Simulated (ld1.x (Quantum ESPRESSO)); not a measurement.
# uranium (U): PAW pseudisation with PBE, scalar-relativistic reference atom.

```json
{"Element": "uranium", "Generator": "ld1.x (Quantum ESPRESSO) 7.5", "Type": "PAW", "Functional": "PBE", "Relativity": "scalar-relativistic", "Frozen core": "[Xe] 4f14 5d10", "Valence charge": "14", "Reference configuration": "5f3 6s2 6p6 6d1 7s2 7p0", "Partial waves": "6s (bound): rcut 2.00, rcutus 2.60 bohr; 7s (bound): rcut 2.00, rcutus 2.60 bohr; 6p (bound): rcut 2.75, rcutus 2.95 bohr; 7p (bound, empty): rcut 2.75, rcutus 2.95 bohr; 6d (bound): rcut 2.80, rcutus 3.60 bohr; 6d channel at 0.5 Ry: rcut 2.80, rcutus 3.60 bohr; 5f (bound): rcut 1.60, rcutus 1.80 bohr; 5f channel at 0.45 Ry: rcut 1.60, rcutus 1.80 bohr", "Local potential": "all-electron potential smoothed inside 3.45 bohr (lloc = -1)", "Core correction": "Bessel-smoothed model core, default radius (core density twice the valence density)", "Augmentation charge": "BESSEL, radius 1.75 bohr"}
```

Poles of the logarithmic derivatives, all-electron (AE) and pseudo (PS). s: poles at -3.5, 0.6, 5.0 (AE) and -3.5, 0.6, 4.2 (PS) Ry. p: poles at -1.7, 1.7 (AE) and -1.7, 1.6, 4.6 (PS) Ry. d: poles at 0.2, 3.4 (AE) and 0.2, 3.0 (PS) Ry. f: poles at -0.2, 2.2 (AE) and -0.2, 2.2 (PS) Ry. Test radius 3.89 bohr.

* Cutoffs needed: 40 Ry and 70 Ry (the cutoffs (Ry, on a coarse ladder) from which the occupation-weighted sum of valence levels, in a spherical-Bessel basis at the reference potential, stays within 10 and 1 mRy of its value at 400 Ry)
* Ghost test: no extra level below or beside the all-electron valence levels (s, p, d, f tested) (spherical-Bessel basis up to 400 Ry, 20 bohr box)
* Configuration tests: 1 of 7 tests not solved or not reliable; not counted: 5f2 6s2 6p6 6d0 7s0 7p0 (solver errors, printed error -798 eV)
* Lowest eigenvalue of the overlap operator: 0.10 (p channel)

Time and hardware: the run behind this took 4.3 s on one thread (processor not recorded).
